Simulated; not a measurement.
Program: an electronic-structure code.

The input (input.yaml):

```yaml
crystal:
  periodic: [false, false, false]
  atoms:
    - { symbol: W, position_ang: [-0.267196, -0.150572, -0.214123] }
    - { symbol: Cl, position_ang: [-0.261359, 0.524019, 2.065002] }
    - { symbol: O, position_ang: [1.532688, 0.224552, -0.241303] }
    - { symbol: H, position_ang: [2.336517, 0.553611, 0.252723] }
    - { symbol: F, position_ang: [-0.725964, 1.573695, -0.78145] }
    - { symbol: F, position_ang: [-2.093196, -0.449184, 0.079018] }
    - { symbol: F, position_ang: [0.018171, -1.939979, 0.25616] }
    - { symbol: F, position_ang: [-0.376563, -0.700136, -1.995575] }
    - { symbol: Br, position_ang: [3.278457, 1.347127, 2.130929] }
    - { symbol: H, position_ang: [1.871846, 1.134165, 2.475119] }
basis:
  gaussian: { orbitals: def2-SVP }
hamiltonian:
  xc: pbe
neb:
  order_check: false
  images: 5
  f_tol: 0.05
  max_iterations: 8
  final_atoms:
    - { symbol: W, position_ang: [-0.27982952, -0.13514127, -0.21307759] }
    - { symbol: Cl, position_ang: [3.26120481, 1.21833193, 1.97746057] }
    - { symbol: O, position_ang: [1.51745579, 0.22677692, -0.23409419] }
    - { symbol: H, position_ang: [2.32328166, 0.53616837, 0.27962384] }
    - { symbol: F, position_ang: [-0.73095597, 1.57873635, -0.81918915] }
    - { symbol: F, position_ang: [-2.10138779, -0.40823097, 0.13192711] }
    - { symbol: F, position_ang: [-0.00511417, -1.92282699, 0.27492898] }
    - { symbol: F, position_ang: [-0.41763907, -0.71568201, -1.98477384] }
    - { symbol: Br, position_ang: [-0.25427027, 0.62848848, 2.21871897] }
    - { symbol: H, position_ang: [2.00065552, 1.1106772, 2.3949753] }
  initial_path: idpp
  relax_end_points: true
```

Command:

```bash
$ dft run input.yaml --threads 4 --pin off --max-ram 5120MiB --backend cpu --events-out ev --progress --plain --runs-dir out
```

Task: What does the program answer?

Result: The program refused the input.

```
Error: invalid value for `basis.gaussian`: such a run doesn't read neb.relax_end_points; remove what it names
```

The PBE/def2-SVP path search behind this (10 atoms in its input) lasted 0.02 s of wall time on 4 threads of Arm Neoverse V2. The host was shared, and the program was a development build.
